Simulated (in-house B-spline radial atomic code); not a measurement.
Ionisation energies along the 51-electron series, configuration [Kr] 4d10 4f5, as differences of self-consistent energies. NIST's values go from ground level to ground level; the uncertainty of those that are theory runs from under 0.1 % in few-electron ions to several per cent in heavy many-electron ones. Computed with an all-electron radial atomic-structure program (B-spline basis): non-relativistic Hartree-Fock, average of the configuration, point nuclei.

For ions that NIST doesn't list, the configuration is carried over from the isoelectronic series.

This level leaves out relativity, spin-orbit splitting included, which matters for heavy ions.

```json
{"ion": "Cm45+", "configuration after": "[Kr] 4d10 4f4", "ionisation energy (eV)": "2283.1", "IE/(q+1)² (eV)": "1.079", "-ε less Coulomb ΔSCF (eV)": "2.9619", "tabulated value (eV)": "2240", "tabulated kind": "tabulated theory", "computed minus tabulated (eV)": "43"}
{"ion": "Bk46+", "configuration after": "[Kr] 4d10 4f4", "ionisation energy (eV)": "?", "IE/(q+1)² (eV)": "?", "-ε less Coulomb ΔSCF (eV)": "?", "tabulated value (eV)": "?", "tabulated kind": "tabulated theory", "computed minus tabulated (eV)": "?"}
{"ion": "Cf47+", "configuration after": "[Kr] 4d10 4f4", "ionisation energy (eV)": "?", "IE/(q+1)² (eV)": "?", "-ε less Coulomb ΔSCF (eV)": "?", "tabulated value (eV)": "?", "tabulated kind": "tabulated theory", "computed minus tabulated (eV)": "?"}
{"ion": "Es48+", "configuration after": "[Kr] 4d10 4f4", "ionisation energy (eV)": "2565.3", "IE/(q+1)² (eV)": "1.0684", "-ε less Coulomb ΔSCF (eV)": "2.986", "tabulated value (eV)": "2490", "tabulated kind": "tabulated theory", "computed minus tabulated (eV)": "75"}
{"ion": "Fm49+", "configuration after": "[Kr] 4d10 4f4", "ionisation energy (eV)": "2662.8", "IE/(q+1)² (eV)": "1.0651", "-ε less Coulomb ΔSCF (eV)": "2.9935", "tabulated value (eV)": "2590", "tabulated kind": "tabulated theory", "computed minus tabulated (eV)": "73"}
{"ion": "Md50+", "configuration after": "[Kr] 4d10 4f4", "ionisation energy (eV)": "2762.0", "IE/(q+1)² (eV)": "1.0619", "-ε less Coulomb ΔSCF (eV)": "3.0008", "tabulated value (eV)": "2680", "tabulated kind": "tabulated theory", "computed minus tabulated (eV)": "82"}
{"ion": "No51+", "configuration after": "[Kr] 4d10 4f4", "ionisation energy (eV)": "?", "IE/(q+1)² (eV)": "?", "-ε less Coulomb ΔSCF (eV)": "?", "tabulated value (eV)": "?", "tabulated kind": "tabulated theory", "computed minus tabulated (eV)": "?"}
{"ion": "Lr52+", "configuration after": "[Kr] 4d10 4f4", "ionisation energy (eV)": "2965.6", "IE/(q+1)² (eV)": "1.0557", "-ε less Coulomb ΔSCF (eV)": "3.0148", "tabulated value (eV)": "2860", "tabulated kind": "tabulated theory", "computed minus tabulated (eV)": "106"}
{"ion": "Rf53+", "configuration after": "[Kr] 4d10 4f4", "ionisation energy (eV)": "3070.0", "IE/(q+1)² (eV)": "1.0528", "-ε less Coulomb ΔSCF (eV)": "3.0214", "tabulated value (eV)": "-", "tabulated kind": "-", "computed minus tabulated (eV)": "-"}
{"ion": "Db54+", "configuration after": "[Kr] 4d10 4f4", "ionisation energy (eV)": "3176.1", "IE/(q+1)² (eV)": "1.0499", "-ε less Coulomb ΔSCF (eV)": "3.0279", "tabulated value (eV)": "-", "tabulated kind": "-", "computed minus tabulated (eV)": "-"}
```

Fill in the row of Bk46+.

ionisation energy (eV): 2375.4; IE/(q+1)² (eV): 1.0753; -ε less Coulomb ΔSCF (eV): 2.9702; tabulated value (eV): 2320; computed minus tabulated (eV): 55.

Fill in the row of Cf47+.

ionisation energy (eV): 2469.5; IE/(q+1)² (eV): 1.0718; -ε less Coulomb ΔSCF (eV): 2.9782; tabulated value (eV): 2410; computed minus tabulated (eV): 59.

Fill in the row of No51+.

ionisation energy (eV): 2862.9; IE/(q+1)² (eV): 1.0588; -ε less Coulomb ΔSCF (eV): 3.0079; tabulated value (eV): 2760; computed minus tabulated (eV): 103.

Time and hardware: 20 timed runs behind this needed 0.05 to 0.18 s of wall time each (median 0.05 s), on one thread (processor not recorded).
